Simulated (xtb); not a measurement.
iodine (I₂), singlet, at a GFN2-xTB geometry.

xtb was given this input:
```
$ xtb mol.xyz --gfn 0 --etemp 10 --json

# file mol.xyz
2

I     -0.00000000    -0.00000000    -1.33192124
I      0.00000000     0.00000000     1.33192124
```

Give the HOMO-LUMO gap at the level xtb 6.7.1 with GFN0-xTB.

2.57 eV
